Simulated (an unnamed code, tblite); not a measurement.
Cost and result up the ladder for TiO(hfac)2 (C10H2F12O5Ti) (30 atoms). The state is a singlet with charge 0. Geometry: r2SCAN-D4/def2-SVP.

```xyz
30

Ti    0.8379   -0.1368    0.0106
O     2.4098   -0.3934    0.0305
O     0.2204   -0.7416   -1.8116
C     0.0664   -0.1263   -2.9050
C    -0.2939   -1.0370   -4.0863
F    -1.4620   -1.6392   -3.8457
F     0.6427   -1.9722   -4.2419
F    -0.4015   -0.3499   -5.2298
C     0.1666    1.2577   -3.0921
C     0.4011    2.0821   -1.9850
C     0.4073    3.6076   -2.1504
F     1.5689    4.1063   -1.7269
F    -0.5768    4.1400   -1.4201
F     0.2297    3.9706   -3.4264
O     0.5934    1.6942   -0.7973
H     0.0108    1.6916   -4.0777
O     0.4001    0.6403    1.8194
C     0.0314    0.1104    2.9062
C    -0.0495    1.0931    4.0820
F    -0.9590    2.0346    3.8151
F     1.1318    1.6824    4.2645
F    -0.3983    0.4804    5.2197
C    -0.3183   -1.2329    3.0902
C    -0.3309   -2.0936    1.9859
C    -0.8143   -3.5411    2.1452
F     0.1385   -4.3851    1.7487
F    -1.8981   -3.7359    1.3886
F    -1.1296   -3.8236    3.4150
O     0.0040   -1.7917    0.8049
H    -0.6283   -1.5908    4.0699
```

The unnamed code on 2 threads of AMD EPYC 7R13 on a shared host and a share (18 GiB) of an NVIDIA H100 80GB HBM3; xTB runs through tblite. Times are rough, summed over both states, and most runs start from the orbitals of an earlier one. PBE0-D4/def2-TZVP serves as the yardstick here, not as an exact answer. The other state is a triplet.

The xTB rows come from tblite. Single mean-field runs in def2-TZVP are fitted with def2-universal-jkfit.

xTB has no spin-polarisation term.

```csv
level,functions,wall time,vertical triplet (eV),difference from PBE0-D4/def2-TZVP (eV)
GFN2-xTB,119,-,2.54,-0.20
GFN1-xTB,121,-,3.04,0.30
r2SCAN-D4/def2-TZVP,894,21 s,2.68,-0.07
PBE-D4/def2-TZVP (with forces),894,24 s,2.73,-0.01
PBE0-D4/def2-TZVP (with forces),894,24 s,2.74,0.00
```
